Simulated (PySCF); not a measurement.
## Working out the ionisation energy of Po⁺

Po⁺ [Xe] 4f14 5d10 6s2 6p3 (4S) → Po²⁺ [Xe] 4f14 5d10 6s2 6p2 (3P). Calculation: PySCF 2.14, in aug-cc-pVDZ-PP with ECP60MDF; scalar relativity through the core potential. Frozen: 5s2 5p6 5d10. Energies in hartree (1 hartree = 27.21139 eV):

| part | Po⁺ (lower) | Po²⁺ (upper) |
| --- | --- | --- |
| UHF | -236.454173 | -235.812152 |
| CCSD correlation | -0.047542 | -0.038612 |
| (T) | -0.000442 | -0.000281 |

Q: What does Hartree-Fock give?

A: (-235.812152) − (-236.454173) = 0.642021 hartree = 17.470 eV.

Q: What do CCSD and CCSD(T) give?

A: The CCSD correlation energies differ by 0.008930 hartree = 0.243 eV and the triples by 0.000161 hartree = 0.004 eV, so CCSD gives 17.713 eV and CCSD(T) 17.717 eV.

Reference: 19.3 ± 1.7 eV (semi-empirical (NIST evaluation); NIST Atomic Spectra Database, ionization energies), between the lowest levels; spin-orbit coupling is absent from the calculation.

A double-zeta basis recovers only part of the correlation energy.

What remains against the reference includes basis incompleteness, the frozen core and higher excitations.

Of two of the runs behind this (PySCF), the shorter took 0.07 s of wall time and the longer 0.08 s, on one thread of AMD EPYC 9R45. The hosts were shared, so the times are rough. Work shared with other runs, such as the integrals, isn't counted.
